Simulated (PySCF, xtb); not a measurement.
C₂H₅BClN, SMILES C=CB(N)Cl.

GFN2-xTB run with xtb at its own geometry gives an orbital gap of 3.97 eV and a dipole moment of 3.42 D.

Geometry: PBE0-D3(BJ)/def2-SVP. This is a generated structure with no PubChem entry under its InChIKey; it may be hypothetical. The values are those of a single conformer.

Task: What does M06-2X/def2-TZVP (PySCF) give? (An estimate is asked for; the answer gives what the named calculation found.)

Result: gap 9.01 eV (levels -9.11 and -0.10 eV), dipole 2.63 D.
